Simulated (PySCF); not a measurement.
The numbers below are computed, except where a source is named.
## CH9GeO2Si2

The system: CH9GeO2Si2, a small molecule (built as: C site whose three back bonds go to OSiH3, OSiH3, GeH3); neutral, doublet. The structure, one conformer, was relaxed in the gas phase by PBE0-D3(BJ)/def2-SVP. No frequency run checks that it is a minimum.

SMILES: [SiH3]O[C]([GeH3])O[SiH3]

```xyz
15

C     0.221    0.309   -0.270
O     1.166    0.829    0.538
Si    1.215    0.571    2.211
O    -0.549   -0.619    0.369
Si   -2.099   -1.127   -0.056
Ge    0.635    0.227   -2.165
H     1.504   -0.854    2.539
H    -0.056    1.001    2.862
H     2.339    1.433    2.663
H    -2.031   -2.095   -1.188
H    -2.636   -1.793    1.159
H    -2.925    0.052   -0.446
H    -0.665   -0.161   -2.896
H     1.728   -0.813   -2.515
H     1.103    1.619   -2.607
```
(Å; atoms numbered from 1)

EPR values by unrestricted B3LYP, IGLO-III on C O Si, def2-TZVP-core on Ge, pcH-1 on H (-core: s and p functions uncontracted, three tight s functions added).

**Question.** Predict g and the largest hyperfine couplings. Where does the spin sit?

**Answer.** g = 2.0011, 2.0030, 2.0033. The spin sits on C1 (82 %, bonded to 1 Ge + 2 O) by Mulliken populations.
| atom | isotope | isotropic (MHz) | dipolar, principal values (MHz) |
| --- | --- | --- | --- |
| C1 | 13C | 170.8 | -69.2, -68.4, 137.6 |
| H14 | 1H | 95.5 | -2.3, -2.1, 4.3 |
| O2 | 17O | -14.8 | -41.6, 19.8, 21.8 |
| O4 | 17O | -7.5 | -36.0, 17.9, 18.1 |
| Ge6 | 73Ge | -12.6 | -3.4, 0.4, 3.0 |
| Si5 | 29Si | -12.9 | -3.0, 1.3, 1.7 |

**Question.** How do the isotropic couplings move with BHandHLYP?

**Answer.** C1 170.8 to 208.0 MHz, H14 95.5 to 91.9 MHz, O2 -14.8 to -22.2 MHz, O4 -7.5 to -13.0 MHz.

Hyperfine couplings lack scalar relativity, which matters from Cu on.

The 2 runs behind this took 9.3 min in all, one thread each of Arm Neoverse V2 on a shared host, launched as `OMP_NUM_THREADS=1 python cluster_run.py task.json out`.
